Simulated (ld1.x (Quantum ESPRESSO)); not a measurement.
Pseudopotential generation for At (Z = 85): TM, BP86, fully relativistic.

The input file (ld1.x (Quantum ESPRESSO) 7.5):

```
&input
   title='At', zed=85., rel=2, dft='BP', iswitch=3,
   config='[Xe] 4f14 5d10 6s2 6p3.5 6d-2', rel_dist='average',
   nld=5, rlderiv=2.60, eminld=-4.0, emaxld=5.0, deld=0.02
 /
 &inputp
   pseudotype=2, tm=.true., lloc=0,
   nlcc=.true.,
   file_pseudopw='At.UPF', file_wfcaegen='ae.wfc', file_wfcncgen='nc.wfc', file_beta='beta', file_chi='chi'
 /
3
6P  2  1   3.50   0.00  2.30  2.30  0.0
6D  3  2  -2.00   0.10  2.40  2.40  0.0
6S  1  0   2.00   0.00  1.80  1.80  0.0
 &test
   configts(1)='6s2 6p3.5'
 /
```

Command:

```bash
ld1.x < At.in > At.out
```

The program printed (shortened: banner, matrices, multipoles, cross overlaps and the repeated all-electron block are left out):

```
Program LD1 v.7.5
     --------------------------- All-electron run ----------------------------

     At
     dirac relativistic calculation

     atomic number is 85.00
     dft =BP   lsd =0 sic =0 latt =0  beta=0.20 tr2=1.0E-14
     Exchange-correlation= BP
                           (   1   1   1   1   0   0   0)
     mesh =1285 r(mesh) = 100.21809 a.u. xmin = -7.00 dx = 0.01250
     1 Ry =  13.60569312 eV, c = 137.03599908

     n l j   nl                  e(Ry)          e(Ha)          e(eV)
     Spin orbit split results
     1 0 0.5 1S 1( 2.00)     -7039.9325     -3519.9663    -95783.1614
     2 0 0.5 2S 1( 2.00)     -1275.8287      -637.9143    -17358.5334
     2 1 0.5 2P 1( 2.00)     -1226.7616      -613.3808    -16690.9412
     2 1 1.5 2P 1( 4.00)     -1035.5428      -517.7714    -14089.2778
     3 0 0.5 3S 1( 2.00)      -312.0138      -156.0069     -4245.1641
     3 1 0.5 3P 1( 2.00)      -289.8328      -144.9164     -3943.3768
     3 1 1.5 3P 1( 4.00)      -246.7270      -123.3635     -3356.8920
     4 0 0.5 4S 1( 2.00)       -74.2644       -37.1322     -1010.4190
     4 1 0.5 4P 1( 2.00)       -64.5397       -32.2699      -878.1078
     4 1 1.5 4P 1( 4.00)       -53.7752       -26.8876      -731.6492
     3 2 1.5 3D 1( 4.00)      -210.7060      -105.3530     -2866.8015
     3 2 2.5 3D 1( 6.00)      -201.6467      -100.8233     -2743.5429
     5 0 0.5 5S 1( 2.00)       -14.6905        -7.3452      -199.8742
     5 1 0.5 5P 1( 2.00)       -11.2186        -5.6093      -152.6362
     5 1 1.5 5P 1( 4.00)        -9.0237        -4.5119      -122.7739
     4 2 1.5 4D 1( 4.00)       -38.0417       -19.0209      -517.5838
     4 2 2.5 4D 1( 6.00)       -36.0355       -18.0178      -490.2882
     4 3 2.5 4F 1( 6.00)       -15.5399        -7.7699      -211.4305
     4 3 3.5 4F 1( 8.00)       -15.0625        -7.5313      -204.9359
     5 2 1.5 5D 1( 4.00)        -4.0946        -2.0473       -55.7104
     5 2 2.5 5D 1( 6.00)        -3.8057        -1.9029       -51.7799
     6 0 0.5 6S 1( 2.00)        -2.3875        -1.1938       -32.4840
     6 1 0.5 6P 1( 1.17)        -1.5759        -0.7879       -21.4408
     6 1 1.5 6P 1( 2.33)        -1.3131        -0.6566       -17.8663
     Averaged results
     1 0     1S 1( 2.00)     -7039.9325     -3519.9663    -95783.1614
     2 0     2S 1( 2.00)     -1275.8287      -637.9143    -17358.5334
     2 1     2P 1( 6.00)     -1099.2824      -549.6412    -14956.4989
     3 0     3S 1( 2.00)      -312.0138      -156.0069     -4245.1641
     3 1     3P 1( 6.00)      -261.0956      -130.5478     -3552.3869
     4 0     4S 1( 2.00)       -74.2644       -37.1322     -1010.4190
     4 1     4P 1( 6.00)       -57.3634       -28.6817      -780.4687
     3 2     3D 1(10.00)      -205.2704      -102.6352     -2792.8463
     5 0     5S 1( 2.00)       -14.6905        -7.3452      -199.8742
     5 1     5P 1( 6.00)        -9.7553        -4.8777      -132.7280
     4 2     4D 1(10.00)       -36.8380       -18.4190      -501.2064
     4 3     4F 1(14.00)       -15.2671        -7.6335      -207.7193
     5 2     5D 1(10.00)        -3.9213        -1.9607       -53.3521
     6 0     6S 1( 2.00)        -2.3875        -1.1938       -32.4840
     6 1     6P 1( 3.50)        -1.4007        -0.7004       -19.0578

     final scf error:  1.6E-15 reached in  26 iterations

     Etot =  -45858.858417 Ry,  -22929.429208 Ha, -623941.554589 eV

     Ekin =   54168.589475 Ry,   27084.294738 Ha,  737001.205302 eV
     Encl = -116625.130719 Ry,  -58312.565360 Ha,-1586765.738998 eV
     Eh   =   17433.259050 Ry,    8716.629525 Ha,  237191.572774 eV
     Exc  =    -835.576223 Ry,    -417.788111 Ha,  -11368.593668 eV

     normalization and overlap integrals

     s(1S/1S) =  1.000000  <r> =   0.0153  <r2> =    0.0003  r(max) =   0.0093
     s(2S/2S) =  1.000000  <r> =   0.0636  <r2> =    0.0048  r(max) =   0.0541
     s(2P/2P) =  1.000000  <r> =   0.0520  <r2> =    0.0034  r(max) =   0.0400
     s(2P/2P) =  1.000000  <r> =   0.0613  <r2> =    0.0046  r(max) =   0.0477
     s(3S/3S) =  1.000000  <r> =   0.1652  <r2> =    0.0314  r(max) =   0.1526
     s(3P/3P) =  1.000000  <r> =   0.1559  <r2> =    0.0284  r(max) =   0.1433
     s(3P/3P) =  1.000000  <r> =   0.1728  <r2> =    0.0347  r(max) =   0.1584
     s(4S/4S) =  1.000000  <r> =   0.3630  <r2> =    0.1489  r(max) =   0.3438
     s(4P/4P) =  1.000000  <r> =   0.3632  <r2> =    0.1503  r(max) =   0.3395
     s(4P/4P) =  1.000000  <r> =   0.3983  <r2> =    0.1803  r(max) =   0.3753
     s(3D/3D) =  1.000000  <r> =   0.1498  <r2> =    0.0263  r(max) =   0.1234
     s(3D/3D) =  1.000000  <r> =   0.1548  <r2> =    0.0280  r(max) =   0.1281
     s(5S/5S) =  1.000000  <r> =   0.7890  <r2> =    0.6969  r(max) =   0.7370
     s(5P/5P) =  1.000000  <r> =   0.8345  <r2> =    0.7837  r(max) =   0.7652
     s(5P/5P) =  1.000000  <r> =   0.9202  <r2> =    0.9529  r(max) =   0.8456
     s(4D/4D) =  1.000000  <r> =   0.4000  <r2> =    0.1847  r(max) =   0.3614
     s(4D/4D) =  1.000000  <r> =   0.4110  <r2> =    0.1948  r(max) =   0.3706
     s(4F/4F) =  1.000000  <r> =   0.4149  <r2> =    0.2044  r(max) =   0.3270
     s(4F/4F) =  1.000000  <r> =   0.4208  <r2> =    0.2102  r(max) =   0.3312
     s(5D/5D) =  1.000000  <r> =   1.0999  <r2> =    1.3874  r(max) =   0.9463
     s(5D/5D) =  1.000000  <r> =   1.1364  <r2> =    1.4819  r(max) =   0.9825
     s(6S/6S) =  1.000000  <r> =   1.9059  <r2> =    4.0725  r(max) =   1.7029
     s(6P/6P) =  1.000000  <r> =   2.2222  <r2> =    5.5709  r(max) =   1.9297
     s(6P/6P) =  1.000000  <r> =   2.4871  <r2> =    6.9691  r(max) =   2.1594

     ------------------------ End of All-electron run ------------------------

     --------------------- Generating NC pseudopotential ---------------------

      Generating local pot.: lloc=0, matching radius rcloc =   1.8000

      Computing core charge for nlcc:

       r > 1.56 : true rho core
       r < 1.56 : rho core = a sin(br)/r    a=   7.39  b=   1.73

      Integrated core pseudo-charge :   8.65

     Fully relativistic calculation: |psi|^2

     Wfc 6P LC norm =  0.99988527 SC norm =  0.00011416 missing  0.00000056

     Wfc 6P LC norm =  0.99990886 SC norm =  0.00008642 missing  0.00000472

      Wfc   6P  rcut= 2.299  Using Troullier-Martins method

      Wfc   6P  rcut= 2.299  Using Troullier-Martins method

      Wfc   6D  rcut= 2.417  Using Troullier-Martins method

      Wfc   6D  rcut= 2.417  Using Troullier-Martins method

     ------------------- End of pseudopotential generation -------------------

     Computing logarithmic derivative in   2.58860
     Computing logarithmic derivative in   2.58860
     Computing the partial wave expansion
       no projector for channel:   0
     R is outside the sphere for l=    1 j= 0.50
     R is outside the sphere for l=    1 j= 1.50
     R is outside the sphere for l=    2 j= 1.50
     R is outside the sphere for l=    2 j= 2.50

     ---------------------- Testing the pseudopotential ----------------------

     At
     dirac relativistic calculation

     atomic number is 85.00   valence charge is  7.00
     dft =BP   lsd =0 sic =0 latt =0  beta=0.20 tr2=1.0E-14
     mesh =1285 r(mesh) = 100.21809 xmin = -7.00 dx = 0.01250

     n l  j  nl             e AE (Ry)       e PS (Ry)    De AE-PS (Ry)
     1 0 0.5 6S   1( 2.00)       -2.38753       -2.38754        0.00001
     2 1 0.5 6P   1( 1.17)       -1.57587       -1.57587       -0.00000
     2 1 1.5 6P   1( 2.33)       -1.31315       -1.31315        0.00001

     eps = 8.6E-15  iter = 10

     Etot =  -45858.858417 Ry,  -22929.429208 Ha, -623941.554589 eV
     Etotps =   -31.955822 Ry,     -15.977911 Ha,    -434.781111 eV

     Ekin =       5.287882 Ry,       2.643941 Ha,      71.945300 eV
     Encl =     -34.911208 Ry,     -17.455604 Ha,    -474.991181 eV
     Ehrt =      12.217515 Ry,       6.108758 Ha,     166.227765 eV
     Ecxc =     -15.370779 Ry,      -7.685389 Ha,    -209.130101 eV
     (Ecc =     -10.700142 Ry,      -5.350071 Ha,    -145.582843 eV)
     Epseu=       0.820767 Ry,       0.410384 Ha,      11.167106 eV

     ---------------------- End of pseudopotential test ----------------------
```

Generation and configuration tests took about 2 s on one core of a shared server CPU.

Transferability test of the new file with ld1.x, input:

```
&input
   title='At', zed=85., rel=2, dft='BP', iswitch=2,
   config='[Xe] 4f14 5d10 6s2 6p3.5 6d-2', rel_dist='average'
 /
 &test
   file_pseudo='At.UPF', nconf=8,
   configts(1)='6s2 6p3.5',
   configts(2)='6s2 6p5',
   configts(3)='6s2 6p4',
   configts(4)='6s2 6p3',
   configts(5)='6s1 6p5',
   configts(6)='6s2 6p2',
   configts(7)='6s2 6p5.3',
   configts(8)='6s1 6p6'
 /
```

```bash
ld1.x < At.test.in > At.test.out
```

Pseudopotential blocks of its output, shortened (energy terms left out):

```
     ---------------------- Testing the pseudopotential ----------------------

     n l  j  nl             e AE (Ry)       e PS (Ry)    De AE-PS (Ry)
     1 0 0.5 6S   1( 2.00)       -2.38753       -2.38754        0.00001
     2 1 0.5 6P   1( 1.17)       -1.57587       -1.57587       -0.00000
     2 1 1.5 6P   1( 2.33)       -1.31315       -1.31315        0.00001

     eps = 5.6E-15  iter = 10

     Etot =  -45858.858417 Ry,  -22929.429208 Ha, -623941.554589 eV
     Etotps =   -31.955822 Ry,     -15.977911 Ha,    -434.781111 eV

     ---------------------- End of pseudopotential test ----------------------

          ---------------------- Testing the pseudopotential ----------------------

     n l  j  nl             e AE (Ry)       e PS (Ry)    De AE-PS (Ry)
     1 0 0.5 6S   1( 2.00)       -1.42438       -1.42258       -0.00180
     2 1 0.5 6P   1( 1.67)       -0.66042       -0.65950       -0.00092
     2 1 1.5 6P   1( 3.33)       -0.44209       -0.44193       -0.00017

     eps = 4.6E-15  iter = 16

     Etot =  -45860.276524 Ry,  -22930.138262 Ha, -623960.848922 eV
     Etotps =   -33.373319 Ry,     -16.686659 Ha,    -454.067134 eV
     dEtot_ae =      -1.418107 Ry
     dEtot_ps =      -1.417497 Ry,   Delta E=      -0.000611 Ry

     ---------------------- End of pseudopotential test ----------------------

          ---------------------- Testing the pseudopotential ----------------------

     n l  j  nl             e AE (Ry)       e PS (Ry)    De AE-PS (Ry)
     1 0 0.5 6S   1( 2.00)       -2.04904       -2.04802       -0.00103
     2 1 0.5 6P   1( 1.33)       -1.25436       -1.25371       -0.00066
     2 1 1.5 6P   1( 2.67)       -1.00689       -1.00658       -0.00031

     eps = 9.9E-15  iter = 11

     Etot =  -45859.480361 Ry,  -22929.740180 Ha, -623950.016568 eV
     Etotps =   -32.577641 Ry,     -16.288820 Ha,    -443.241384 eV
     dEtot_ae =      -0.621944 Ry
     dEtot_ps =      -0.621819 Ry,   Delta E=      -0.000125 Ry

     ---------------------- End of pseudopotential test ----------------------

          ---------------------- Testing the pseudopotential ----------------------

     n l  j  nl             e AE (Ry)       e PS (Ry)    De AE-PS (Ry)
     1 0 0.5 6S   1( 2.00)       -2.74022       -2.74187        0.00165
     2 1 0.5 6P   1( 1.00)       -1.91081       -1.91199        0.00118
     2 1 1.5 6P   1( 2.00)       -1.63245       -1.63319        0.00074

     eps = 6.6E-15  iter =  9

     Etot =  -45858.077435 Ry,  -22929.038717 Ha, -623930.928790 eV
     Etotps =   -31.174637 Ry,     -15.587318 Ha,    -424.152542 eV
     dEtot_ae =       0.780982 Ry
     dEtot_ps =       0.781185 Ry,   Delta E=      -0.000204 Ry

     ---------------------- End of pseudopotential test ----------------------

          ---------------------- Testing the pseudopotential ----------------------

     n l  j  nl             e AE (Ry)       e PS (Ry)    De AE-PS (Ry)
     1 0 0.5 6S   1( 1.00)       -2.12094       -2.12422        0.00328
     2 1 0.5 6P   1( 1.67)       -1.31264       -1.31425        0.00161
     2 1 1.5 6P   1( 3.33)       -1.05531       -1.05551        0.00020

     eps = 8.4E-15  iter = 14

     Etot =  -45858.510528 Ry,  -22929.255264 Ha, -623936.821320 eV
     Etotps =   -31.606816 Ry,     -15.803408 Ha,    -430.032638 eV
     dEtot_ae =       0.347889 Ry
     dEtot_ps =       0.349006 Ry,   Delta E=      -0.001117 Ry

     ---------------------- End of pseudopotential test ----------------------

          ---------------------- Testing the pseudopotential ----------------------

     n l  j  nl             e AE (Ry)       e PS (Ry)    De AE-PS (Ry)
     1 0 0.5 6S   1( 2.00)       -3.48184       -3.48916        0.00732  !
     2 1 0.5 6P   1( 0.67)       -2.61506       -2.62075        0.00569  !
     2 1 1.5 6P   1( 1.33)       -2.30413       -2.30824        0.00411

     eps = 9.4E-15  iter = 11

     Etot =  -45856.014346 Ry,  -22928.007173 Ha, -623902.859040 eV
     Etotps =   -29.109038 Ry,     -14.554519 Ha,    -396.048632 eV
     dEtot_ae =       2.844070 Ry
     dEtot_ps =       2.846785 Ry,   Delta E=      -0.002714 Ry

     ---------------------- End of pseudopotential test ----------------------

          ---------------------- Testing the pseudopotential ----------------------

     n l  j  nl             e AE (Ry)       e PS (Ry)    De AE-PS (Ry)
     1 0 0.5 6S   1( 2.00)       -1.25416       -1.25235       -0.00181
     2 1 0.5 6P   1( 1.77)       -0.49817       -0.49732       -0.00084
     2 1 1.5 6P   1( 3.53)       -0.28815       -0.28813       -0.00002

     eps = 4.4E-15  iter = 16

     Etot =  -45860.407266 Ry,  -22930.203633 Ha, -623962.627750 eV
     Etotps =   -33.503955 Ry,     -16.751977 Ha,    -455.844524 eV
     dEtot_ae =      -1.548849 Ry
     dEtot_ps =      -1.548132 Ry,   Delta E=      -0.000716 Ry

     ---------------------- End of pseudopotential test ----------------------

          ---------------------- Testing the pseudopotential ----------------------

     n l  j  nl             e AE (Ry)       e PS (Ry)    De AE-PS (Ry)
     1 0 0.5 6S   1( 1.00)       -1.49245       -1.49435        0.00190
     2 1 0.5 6P   1( 2.00)       -0.71312       -0.71383        0.00071
     2 1 1.5 6P   1( 4.00)       -0.48352       -0.48337       -0.00014

     eps = 4.7E-15  iter = 14

     Etot =  -45859.355454 Ry,  -22929.677727 Ha, -623948.317129 eV
     Etotps =   -32.452067 Ry,     -16.226034 Ha,    -441.532865 eV
     dEtot_ae =      -0.497038 Ry
     dEtot_ps =      -0.496245 Ry,   Delta E=      -0.000793 Ry

     ---------------------- End of pseudopotential test ----------------------
```
